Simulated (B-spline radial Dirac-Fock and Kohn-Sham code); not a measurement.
Diagram lines of Ds

System: the free darmstadtium atom in the configuration [Rn] 5f14 6d9 7p1 (not the ground configuration).

Input of the calculation (task.json; shells as n, l, electrons):

```json
{"items": [{
  "Z": 110,
  "q": 0,
  "cfg": [[1, 0, 2], [2, 0, 2], [2, 1, 6], [3, 0, 2], [3, 1, 6], [3, 2, 10], [4, 0, 2], [4, 1, 6], [4, 2, 10], [4, 3, 14], [5, 0, 2], [5, 1, 6], [5, 2, 10], [5, 3, 14], [6, 0, 2], [6, 1, 6], [6, 2, 9], [7, 1, 1]],
  "A": 282,
  "rrms": 6.0522,
  "do": ["binding"]
}]}
```

Command: `python xray_run.py task.json out`

Model: multi-electron Dirac-Fock with separately optimised hole states, Breit and Lamb-shift corrections added in first order. Program: a radial finite-basis atomic code. A line energy is the difference of two single-hole energies; the list is a selection of electric-dipole transitions between resolved j subshells. No correlation.

| line | energy (eV) | wavelength (Å) |
| --- | --- | --- |
| K-P3 | 181633.1 | 0.068261 |
| K-P2 | 181595.8 | 0.068275 |
| K-O3 | 181248.7 | 0.068406 |
| K-O2 | 181064.0 | 0.068475 |
| Kβ2' | 179760.8 | 0.068972 |
| Kβ2'' | 179094.6 | 0.069228 |
| Kβ1 | 174633.2 | 0.070997 |
| Kβ3 | 172293.2 | 0.071961 |
| Kα1 | 155595.9 | 0.079683 |
| Kα2 | 145940.5 | 0.084955 |
| L1-P3 | 36767.2 | 0.33721 |
| L1-P2 | 36729.9 | 0.33756 |
| Lγ4 | 36382.8 | 0.34078 |
| L1-O2 | 36198.1 | 0.34252 |
| L2-P1 | 35616.6 | 0.34811 |
| Lγ6 | 35466.6 | 0.34958 |
| L2-O1 | 35015.6 | 0.35408 |
| Lγ3 | 34895.0 | 0.35531 |
| Lγ2 | 34228.8 | 0.36222 |
| Lγ1 | 34195.0 | 0.36258 |
